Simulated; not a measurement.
The numbers below are computed, except where a source is named.
Ra2+, 86 electrons, occupied as [Rn]. Code: a radial shooting solver on a logarithmic mesh with Libxc functionals. Model: scalar-relativistic Kohn-Sham, PBE, spin-polarised, spherical densities, finite nucleus; Fermi nuclear charge, rms radius 5.7211 fm.

Unscreened Slater integrals over Kohn-Sham orbitals (cm^-1). They are taken over the spin-up orbitals.

| integral | value |
|---|---|
| F0(6p,6p) | 95918 |
| F2(6p,6p) | 52534 |
| F0(6p,6s) | 104850 |
| G1(6p,6s) | 65599 |
| F0(6p,5d) | 117220 |
| F2(6p,5d) | 38555 |
| G1(6p,5d) | 12282 |
| G3(6p,5d) | 11364 |
| F0(6p,5p) | 119940 |
| F2(6p,5p) | 32087 |
| G0(6p,5p) | 5459.2 |
| G2(6p,5p) | 7495.8 |
| F0(6s,6s) | 118190 |
| F0(6s,5d) | 139350 |
| G2(6s,5d) | 25396 |
| F0(6s,5p) | 143830 |
| G1(6s,5p) | 12108 |
| F0(5d,5d) | 198420 |
| F2(5d,5d) | 105110 |
| F4(5d,5d) | 71243 |
| F0(5d,5p) | 215380 |
| F2(5d,5p) | 111890 |
| G1(5d,5p) | 138690 |
| G3(5d,5p) | 87213 |
| F0(5p,5p) | 238720 |
| F2(5p,5p) | 129030 |

Cost: the calculation behind this took 0.42 s of wall time on one thread (processor not recorded).
